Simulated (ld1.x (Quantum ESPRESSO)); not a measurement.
Before and after: TM semilocal potential for plutonium (Pu)

ld1.x (Quantum ESPRESSO) 7.5 input, shortened:

```
&input
   title='Pu', zed=94., rel=1, dft='PZ', iswitch=3,
   config='[Rn] 5f5 6d1 7s2 7p0'
 /
 &inputp
   pseudotype=1, tm=.true., lloc=0,
   nlcc=.true., rcore=1.10
 /
4
7P  2  1   0.00   0.00  3.95  3.95  0.0
6D  3  2   1.00   0.00  2.50  2.50  0.0
5F  4  3   5.00   0.00  1.75  1.75  0.0
7S  1  0   2.00   0.00  2.80  2.80  0.0
 &test
   configts(1)='5f5 6d1 7s2 7p0'
 /
```

All-electron outer shells of the reference configuration (LDA (PZ), scalar-relativistic, ld1.x):

| shell | level (eV) | outermost node (bohr) | outermost maximum (bohr) |
| --- | --- | --- | --- |
| 6s | -52.23 | 0.75 | 1.28 |
| 6p | -24.82 | 0.85 | 1.54 |
| 5f | -5.28 | 0.42 | 0.98 |
| 7s | -4.56 | 1.67 | 3.34 |
| 6d | -2.35 | 1.02 | 2.33 |
| 7p | -1.20 | 2.13 | 4.86 |

Change: wave 6d (bound): rc 2.50 bohr becomes 6d (bound): rc 1.76 bohr.

Cutoffs: the cutoffs (Ry, on a coarse ladder) from which the occupation-weighted sum of valence levels, in a spherical-Bessel basis at the reference potential, stays within 10 and 1 mRy of its value at 400 Ry; they do not see the model core or the augmentation charge, which bear on the density cutoff. Errors are all-electron minus pseudo energies relative to the spin-unpolarised reference configuration.

Question: How do hardness, ghosts and transferability respond?

Answer: The potential gets neither clearly harder nor softer (100 Ry and 110 Ry → 100 Ry and 110 Ry); the f channel sets the loose cutoff, while the largest relative change is in d, which becomes harder; the errors of the 9 common tests hardly move; the range in which the d phases agree narrows (upper end 3.6 → 0.9); neither file shows a bound ghost. A semilocal file is local in each channel, so a ghost entry of none says nothing of the separable form that plane-wave codes build from it.

```csv
quantity,base,changed
"cutoff, loose",100 Ry,100 Ry
"cutoff, tight",110 Ry,110 Ry
loose cutoff by channel (10 mRy a level),"d 8 Ry, f 80 Ry, s 6 Ry","d 35 Ry, f 80 Ry, s 6 Ry"
bound ghosts,none,none
"error for 5f6 6d0 7s2 7p0, meV [ΔE -1.80 eV]",-317,-307
"error for 5f6 6d0 7s1 7p0, meV [ΔE 4.78 eV]",-375,-364
"error for 5f6 6d0 7s0 7p0, meV [ΔE 16.76 eV]",-458,-445
"error for 5f6 6d0 7s1.5 7p0, meV [ΔE 0.84 eV]",-345,-334
"error for 5f5 6d1 7s1 7p0, meV [ΔE 7.16 eV]",-8.7,-8.7
"error for 5f6 6d0 7s0 7p2, meV [ΔE 4.73 eV]",-309,-297
"error for 5f4 6d0 7s0 7p0, meV [ΔE 74.56 eV]",-1737,-1751
"error for 5f5 6d1 7s2 7p0 (spin-polarised), meV [ΔE -3.47 eV]",+631,+632
"error for 5f6 6d0 7s2 7p0 (spin-polarised), meV [ΔE -5.85 eV]",+280,+293
s: phases at 4.32 bohr within 0.05 rad from the reference energy up to (Ry; the scan ends near 5),0.7,0.7
p: phases at 4.32 bohr within 0.05 rad from the reference energy up to (Ry; the scan ends near 5),1.0,1.0
d: phases at 4.32 bohr within 0.05 rad from the reference energy up to (Ry; the scan ends near 5),3.6,0.9
f: phases at 4.32 bohr within 0.05 rad from the reference energy up to (Ry; the scan ends near 5),2.7,2.7
```

Two timed runs behind this took 3.8 s of wall time each, on one thread (processor not recorded).
